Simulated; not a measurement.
The numbers below are computed, except where a source is named.
All-electron atom: Rn in [Rn] (the NIST ground configuration).

Level of theory: Dirac Kohn-Sham, revPBE, spin-unpolarised, spherical densities, finite nucleus; Fermi nuclear charge, rms radius 5.6915 fm (a radial shooting solver on a logarithmic mesh with Libxc functionals).

Energy parts (hartree):
part                       energy
total                 -23612.4347
kinetic                27970.8978
electron-nucleus      -60153.7175
Hartree                 8995.1009
exchange-correlation    -424.7160

Orbitals (lengths in bohr, moments of r in powers of bohr; <r^-3> diverges for s and p1/2; r(90%) holds 90 % of the orbital's charge):
orbital  occ.  eigenvalue (hartree)  <r^-3>  r(90%)
1s1/2       2             -3614.559       -  0.0277
2s1/2       2             -657.6075       -  0.0985
2p1/2       2             -633.0258       -  0.0857
2p3/2       4             -531.9544   27700  0.0982
3s1/2       2             -161.2478       -   0.240
3p1/2       2             -150.0198       -   0.231
3p3/2       4             -127.1601    6674   0.255
3d3/2       4             -108.8169    1178   0.229
3d5/2       6             -104.0303   940.5   0.236
4s1/2       2             -38.42856       -   0.511
4p1/2       2             -33.46459       -   0.517
4p3/2       4             -27.71951    1689   0.566
4d3/2       4             -19.65831   274.6   0.583
4d5/2       6             -18.58775   213.7   0.599
4f5/2       6              -8.06667   49.65   0.635
4f7/2       8              -7.80795   46.83   0.644
5s1/2       2              -7.36576       -    1.09
5p1/2       2              -5.56628       -    1.16
5p3/2       4              -4.36696   349.3    1.28
5d3/2       4              -1.78362   42.52    1.56
5d5/2       6              -1.62137   32.46    1.62
6s1/2       2              -0.79428       -    2.70
6p1/2       2              -0.37808       -    3.31
6p3/2       4              -0.24778   35.21    3.88

The highest occupied level is 6p3/2 at -6.742 eV. For comparison, the ionisation energy in NIST's Atomic Spectra Database is 10.749 eV (measured). In exact Kohn-Sham theory the highest level is minus the ionisation energy, but local and semilocal functionals leave it too shallow, through self-interaction and a potential that decays too fast; potentials with the right tail come closer. Summed over all electrons, <r^2> = 76.41 bohr^2, which gives a Langevin (diamagnetic) susceptibility term of -60.5 x 10^-6 cm^3/mol. The density falls to 0.001 e/bohr^3 at r = 4.58 bohr. The electron density at the nucleus is 3.762e+06 e/bohr^3.

Timing: the calculation behind this took 0.24 s of wall time on one thread of Arm Neoverse N1. The host was shared with other jobs, which can slow a run.
